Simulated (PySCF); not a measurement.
C$_{2}$H$_{4}$N (SMILES [CH2]N=C), doublet, geometry from GFN2-xTB. Base run: M062X/6-31G* run with PySCF.

Here is a job for PySCF.
```python
from pyscf import gto, scf, dft

mol = gto.Mole()
mol.atom = '''
    C     1.13632705   -0.22459938   -0.24900414
    N     0.01067356    0.38315855   -0.09788839
    C    -1.14308609   -0.01803587    0.31099199
    H     1.22560615   -1.30013518   -0.36821381
    H     2.02550454    0.37542219   -0.33831834
    H    -1.99841828    0.59691774    0.08990737
    H    -1.28685313   -0.89850310    0.92991642
'''
mol.basis = '6-31g*'
mol.spin = 1
mol.verbose = 3
mol.build()

mf = dft.UKS(mol)
mf.xc = 'm062x'
mf.kernel()
mf.analyze()
```

Each row names what was changed in the base input (with any setting that the change needs).

```csv
change,ΔE vs base (eV),<S^2>,SCF cycles,dipole (D)
base,0.00,0.768,11,1.12
charge = -1; multiplicity = 1,0.40,0.000,9,-
charge = 1; multiplicity = 3,9.89,2.015,10,-
charge = 0; multiplicity = 6,15.92,8.758,15,0.35
charge = 2; multiplicity = 2; reference = restricted open-shell,25.57,0.750,11,-
reference = restricted open-shell,0.07,0.750,10,1.10
charge = 0; multiplicity = 4,4.85,3.757,10,0.29
charge = 1; multiplicity = 1,7.72,0.000,9,-
charge = 2; multiplicity = 2,25.52,0.759,12,-
```

Open shells are given as the SCF converged; they aren't shown to be the lowest states, and a large step between rows can be another state.

All states are at the same geometry, so the differences are vertical. Another spin state of an ion may lie lower. Anions depend strongly on diffuse functions, and one that lies above the neutral species isn't bound at this level. A row whose <S^2> is well above S(S+1) is a mixture of spin states.
